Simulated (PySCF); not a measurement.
CH$_{3}$Zn (SMILES [CH3][Zn]), doublet (typed; the unrestricted solution is spin-contaminated), geometry from GFN2-xTB (such geometries of metal compounds can be far from the true shape) (the spin is typed, not shown lowest), with bond 3-2 at 2.2 times its length.

PySCF was given this input:
```python
from pyscf import gto, scf

mol = gto.M(
    atom='''
Zn   -0.38392717   -0.22517148   -0.29469127
C     1.19468286    0.70067589    0.91700364
H     2.38947677   -1.00641981    2.07891743
H     0.74205525    1.38249865    1.62850049
H     1.86989167    1.24386721    0.26506955
''',
    basis='6-31g**',
    spin=1,
    verbose=4,
)

mf = scf.UHF(mol)
mf.kernel()
mo_i, mo_e, stable_i, stable_e = mf.stability(internal=True, external=True, return_status=True, nroots=6, tol=1e-6)
print('internally stable:', stable_i, ' externally stable:', stable_e)
if not stable_i:
    umf = mf.copy()
    umf.scf_summary = {}
    umf.kernel(umf.make_rdm1(mo_i, mf.mo_occ))
```

**Question.** What does this run give for the HOMO energy, dipole moment, Mulliken (on the basis functions themselves) charges in atom order, number of basis functions?

**Answer.** 
* **HOMO energy**: -7.49 eV
* **dipole moment**: 1.31 D
* **Mulliken (on the basis functions themselves) charges in atom order**: Zn1 0.36, C2 -0.55, H3 -0.02, H4 0.11, H5 0.11
* **number of basis functions**: 63

These values belong to the state on which the SCF converged, which isn't shown to be the lowest.
